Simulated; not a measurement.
Kinetic energies: the exact non-interacting value of the Kohn-Sham orbitals and orbital-free approximations, as 100 (|E| - |E exact|)/|E exact|, negative where the magnitude is too small. Species: As3+ [Ar] 3d10 4s2; Bh [Rn] 5f14 6d5 7s2; Cm3+ [Rn] 5f7; Sc10+ [Ne] 3s1. Calculated with a radial shooting solver on a logarithmic mesh with Libxc functionals: non-relativistic Kohn-Sham, exchange-only B88, spin-polarised, spherical densities, point nucleus. Every spin shell is full or empty, so the densities are truly spherical. Functionals are evaluated on that one density, not self-consistently.

| functional | As3+ | Bh | Cm3+ | Sc10+ |
|---|---|---|---|---|
| exact (hartree) | 2232.37 | 36734.5 | 28391.7 | 722.667 |
| Thomas-Fermi | -6.10 | -4.19 | -4.34 | -6.89 |
| TF + vW/9 | -0.79 | -0.62 | -0.64 | -0.30 |
| TF + vW/5 | +3.46 | +2.23 | +2.32 | +4.97 |
| revAPBEK | +0.28 | +0.17 | +0.18 | +0.82 |
| Pearson | -1.17 | -0.75 | -0.77 | -1.30 |
| LKT | +22.57 | +14.28 | +14.87 | +30.12 |
| PG1 | +17.85 | +11.10 | +11.58 | +24.48 |
| DePristo-Kress | -0.13 | -0.19 | -0.19 | +0.33 |

Cost: 4 timed runs behind this needed 0.09 to 0.33 s of wall time each, on one thread of Arm Neoverse V2. The hosts were shared, so the times are rough.
